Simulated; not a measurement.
Saddle point of CH$_{7}$NSSi, closed shell (CH₇NSSi ([CH3][SiH]([NH2])[SH]) → CH₅NSi ([CH3][SiH][NH]) + H₂S; bonds formed: S2–H4; bonds broken: Si1–S2, N3–H4), PBE0-D4/def2-TZVP structure:

```
atom    x (Å)    y (Å)    z (Å)
 Si1   0.6762   0.2784   0.2793
  S2   0.2562  -0.8897  -1.9783
  N3   0.3895   1.7031  -0.4376
  H4   0.1123   0.5240  -1.7834
  H5   2.0091  -0.2890   0.6437
  C6  -0.6759  -0.5245   1.2591
  H7  -1.0419  -1.1314  -1.7314
  H8   1.1290   2.3472  -0.6792
  H9  -0.5822  -1.6121   1.2730
 H10  -0.6194  -0.1647   2.2915
 H11  -1.6530  -0.2413   0.8633
```

Energies are electronic, without zero-point energy. Barriers and step energies count from the start structure reached by relaxing down the imaginary mode; all methods use the PBE0-D4 structures, on which another method's saddle can fall below an end. Basis: def2-TZVPP, with def2-QZVPP for the basis limit; cores frozen in the correlated methods. B3LYP uses VWN-RPA correlation. Extrapolation: Hartree–Fock as exp(−7.88 √X), correlation as X^−2.97.

```
      method  barrier (kcal/mol)  step energy (kcal/mol)
       SPW92               58.94                   60.55
      PBE-D4               59.96                   57.76
     BLYP-D4               59.77                   54.82
   r2SCAN-D4                   ?                   61.61
      B97M-V               67.04                   62.21
     PBE0-D4               66.54                   63.25
    B3LYP-D4               65.36                   59.84
  r2SCAN0-D4               69.10                   65.27
    BHLYP-D4               72.51                   65.59
CAM-B3LYP-D4               68.59                   62.85
     wB97X-V                   ?                   64.46
     wB97M-V               67.91                   62.53
      B2PLYP                   ?                   61.10
    PBE-QIDH               69.87                   65.78
  RPA on PBE               65.95                   59.11
          HF               81.57                   70.20
         MP2               67.22                   62.55
        CCSD               70.99                   63.92
     CCSD(T)               68.03                   62.08
```

Q: Fill in the withheld barriers. (Judge from chemistry; the value comes from the calculation.)

A: By the calculation: wB97X-V 69.96; r2SCAN-D4 64.71; B2PLYP 66.68 kcal/mol. Each is the energy of the saddle less that of the start structure, by the same method.

For comparison, the barrier by CCSD(T) at an estimated basis limit (MP2 extrapolated from triple and quadruple zeta, plus CCSD(T) − MP2 in triple zeta) is 68.14 kcal/mol.

The T1 diagnostic stays at or below 0.016.

Labels in which every atom is bracketed show which atoms are joined, not bond orders.

For scale, one of the runs: CCSD(T)/def2-TZVPP, 244 basis functions, launched by `dft run in.yaml --threads 4 --pin off --events-out ev --progress --plain --max-ram 9574MiB`. Time: 70 s of wall clock on 4 CPU threads of an Arm Neoverse V2; the host was shared. Peak host memory: 4.6 GiB.
